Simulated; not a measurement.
Computed with an electronic-structure code on PBE0-D4/def2-TZVP structures; ΔE is electronic, products minus reactants. CCSD(T)/CBS adds triple-zeta CCSD(T) − MP2 to the extrapolated MP2 energy (def2 sets, frozen cores). Functionals use def2-TZVPP. HSE06 is defined as in plane-wave codes. For Br outer-core shells are correlated without core-valence functions, which leaves a few kJ/mol of doubt a bond. Scalar relativity is left out up to krypton. Each species was taken in one conformer, which may not be the lowest.

Consider the formal exchange of groups at the Si–C bond: `C=C[SiH2]CN` + HBr → `NC[SiH3]` + `C=CBr`.

(1) Is it downhill or uphill in electronic energy at CCSD(T)/CBS, and by how much? (Best estimate.)

(2) What do these levels give: PBE-D4, revPBE-D4, r2SCAN0-D4, BHLYP-D4, revPBE, PBE0, HSE06, LC-ωPBE, SCS-MP2/def2-TZVPP, CCSD/def2-TZVPP, CCSD(T)/def2-TZVPP, CCSD/CBS(def2)? (Best estimate.)

Largest T1 diagnostic among the species: 0.011.

Results:

(1) Computed: Uphill: ΔE = +0.51 eV.

(2) Computed: PBE-D4 0.45, revPBE-D4 0.46, r2SCAN0-D4 0.50, BHLYP-D4 0.50, revPBE 0.40, PBE0 0.45, HSE06 0.45, LC-ωPBE 0.47, SCS-MP2/def2-TZVPP 0.45, CCSD/def2-TZVPP 0.49, CCSD(T)/def2-TZVPP 0.49, CCSD/CBS(def2) 0.51 eV.

The D4 term adds +0.05 eV with B3LYP and +0.03 eV with PBE0; it sums over pairs of atoms, weighted by their polarisabilities, and B3LYP, whose exchange is more repulsive, gets the larger term. Leaving LDA and LC-ωPBE aside and taking each functional with its dispersion term where it has one, the values, not all of them listed here, spread over 0.05 eV, from B2PLYP to BHLYP-D4. LDA lies +0.04 eV from PBE without D4. From PBE to PBE0 (25 % exact exchange), in def2-TZVPP and without D4, ΔE moves by +0.03 eV.

B3LYP here is the variant with VWN-RPA as its local correlation; programs differ in this.

Wall times of runs on species here (2 to 14 atoms): revPBE-D4/def2-TZVPP single point (4 runs), 0.59 to 4 s each; LC-wPBE/def2-TZVPP single point (4 runs), 0.55 to 5.5 s each; PBE0-D4/def2-TZVPP single point (4 runs), 0.5 to 5.5 s each; r2SCAN0-D4/def2-TZVPP single point (4 runs), 0.9 to 7 s each; PBE0-D4/def2-TZVP relaxation (4 runs), 2.5 to 72 s each; PBE0-D4/def2-TZVP vibrational analysis (4 runs), 3.5 s to 6.5 min each. They ran on 2 to 4 threads of AMD EPYC 7R13 or Arm Neoverse V2 (where recorded). Some hosts were shared, so the times are rough. The program was a development build.
